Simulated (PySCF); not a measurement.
C6H10O, triplet, geometry from GFN2-xTB (a higher spin typed on purpose: for a closed-shell molecule this is an excited state); WB97X/6-31G run with PySCF.

A correct input:

Here is a job for PySCF.
```python
from pyscf import gto, scf, dft

mol = gto.M(
    atom='''
O     2.36106128    0.44277604    0.25723720
C     1.13365009    0.20047069   -0.01331276
C     0.09077164    1.31333637    0.22839384
C    -1.17819378    1.01003033   -0.54363085
C    -1.77543362   -0.32572408   -0.11187780
C    -0.74431059   -1.42919847   -0.32745964
C     0.52779214   -1.14352997    0.44612814
H    -0.12591387    1.40045300    1.30206483
H     0.55624689    2.23831196   -0.11286847
H    -1.89956956    1.81101126   -0.36035552
H    -0.96186879    0.98739082   -1.61340380
H    -2.67856603   -0.53728156   -0.68634433
H    -2.04820434   -0.28058690    0.94492597
H    -1.15320435   -2.38494651    0.01150188
H    -0.51645648   -1.51665306   -1.39148850
H     1.29184323   -1.89710476    0.25362361
H     0.32154775   -1.11511178    1.52500114
''',
    basis='6-31g',
    spin=2,
    verbose=4,
)

mf = dft.UKS(mol)
mf.xc = 'wb97x'
mf.kernel()
```

It converges to -309.60743 Eh.

Edit:
```diff
+C    -1.77543362   -0.32572408   -0.11187780
```

Task: What happens when this is run?

Result: The line of atom 5 was pasted twice. The program stops before any SCF cycle: `RuntimeError: Ill geometry`.

Edit:
```diff
     atom='''
-O     2.36106128    0.44277604    0.25723720
-C     1.13365009    0.20047069   -0.01331276
-C     0.09077164    1.31333637    0.22839384
-C    -1.17819378    1.01003033   -0.54363085
-C    -1.77543362   -0.32572408   -0.11187780
-C    -0.74431059   -1.42919847   -0.32745964
-C     0.52779214   -1.14352997    0.44612814
-H    -0.12591387    1.40045300    1.30206483
-H     0.55624689    2.23831196   -0.11286847
-H    -1.89956956    1.81101126   -0.36035552
-H    -0.96186879    0.98739082   -1.61340380
-H    -2.67856603   -0.53728156   -0.68634433
-H    -2.04820434   -0.28058690    0.94492597
-H    -1.15320435   -2.38494651    0.01150188
-H    -0.51645648   -1.51665306   -1.39148850
-H     1.29184323   -1.89710476    0.25362361
-H     0.32154775   -1.11511178    1.52500114
+O     4.46175918    0.83672545    0.48610786
+C     2.14228819    0.37883470   -0.02515747
+C     0.17153354    2.48184605    0.43160181
+C    -2.22646357    1.90868070   -1.02731342
+C    -3.35508329   -0.61552930   -0.21141840
+C    -1.40654317   -2.70079369   -0.61880904
+C     0.99738260   -2.16095846    0.84306000
+H    -0.23794273    2.64647262    2.46054593
+H     1.05115428    4.22979659   -0.21329050
+H    -3.58966622    3.42231529   -0.68097324
+H    -1.81766858    1.86589823   -3.04889131
+H    -5.06175620   -1.01531500   -1.29700281
+H    -3.87054525   -0.53023240    1.78565129
+H    -2.17924039   -4.50689573    0.02173540
+H    -0.97596130   -2.86605891   -2.62953217
+H     2.44122990   -3.58500843    0.47927916
+H     0.60763718   -2.10725586    2.88183449
 ''',
```

Task: What does the program do after this edit?

Result: Coordinates in bohr were typed where the program reads ångström. The run doesn't converge: `SCF not converged.`.

Edit:
```diff
-mf = dft.UKS(mol)
+mf = dft.RKS(mol)
 mf.xc = 'wb97x'
```

Task: What happens when this is run?

Result: A restricted method was typed for an open shell. The run ends without an error, but with the result of another method (restricted open-shell): -309.60506 Eh against -309.60743 Eh for the correct input (1.49 kcal/mol). Signs: <S^2> 2.00 in place of 2.01.

Edit:
```diff
     basis='6-31g',
-    spin=2,
+    spin=4,
 )
```

Task: Predict the outcome of the edited job.

Result: The spin was typed as 4, another state of the same parity. The run ends without an error, but with the wrong result: -309.20166 Eh against -309.60743 Eh for the correct input (254.6 kcal/mol). Signs: electrons (alpha, beta) 29, 25 in place of 28, 26; <S^2> 6.01 in place of 2.01.
